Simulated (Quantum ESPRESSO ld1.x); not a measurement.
Question: Coherent X-ray form factor from a spherical all-electron density. Calculated with ld1.x of Quantum ESPRESSO 7.5: Dirac Kohn-Sham, BLYP, spin-unpolarised, spherical densities, point nucleus.

sin(theta)/lambda (1/angstrom),f0 (electrons)
0.05,82.650
0.1,79.277
0.15,75.094
0.2,70.863
0.25,66.846
0.3,63.081
0.4,56.264
0.5,50.362
0.6,45.337
0.8,37.413
1,31.325
1.25,25.322
1.5,20.862
2,15.730

The species is in the configuration that NIST lists as its ground one. Which atom or ion scatters so?

Answer: Neutral polonium, [Hg] 6p4. Extrapolating in s^2 from the first two rows gives f0(0) = 83.8, near the electron count 84; among species with that count, the fall with angle is slower the higher Z, and the table is that of Z = 84; from so few rows the species is fixed only to a neighbour or two.

Timing: the run behind this took 1.5 s (wall time) on one thread (processor not recorded).
